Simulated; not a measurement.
The numbers below are computed, except where a source is named.
Lr IV, 100 electrons, occupied as [Rn] 5f14. Level of theory: non-relativistic Kohn-Sham, PBEsol, spin-polarised, spherical densities, point nucleus; relativity is left out, which matters for an element this heavy (a radial shooting solver on a logarithmic mesh with Libxc functionals).

Radial electron density D(r) = 4 pi r^2 rho(r):

r (bohr)  D(r) (e/bohr)
0.00183           22.84
0.00246           36.27
0.003308          55.11
0.004412          78.24
0.005931          104.0
0.007975          125.2
0.01064           134.3
0.0143            130.3
0.01923           125.7
0.02564           141.3
0.03448           177.4
0.04635           195.6
0.06232           177.2
0.08312           175.0
0.1117            195.6
0.1502            162.7
0.2004            138.4
0.2694            149.7
0.3622            90.00
0.4831            54.30
0.6495            58.45
0.8733            36.09
1.174             18.13
1.566             9.752
2.105             3.286
2.831            0.5061
3.775           0.03183
5.076         0.0005051

D(r) has 5 maxima, at r = 0.0111, 0.0453, 0.113, 0.255, 0.609 bohr, and minima at 0.0185, 0.0731, 0.191, 0.479 bohr, inside which lie 1.89, 11.36, 31.44, 61.94 electrons.

The run behind this took 0.26 s (wall time) on one thread (processor not recorded).
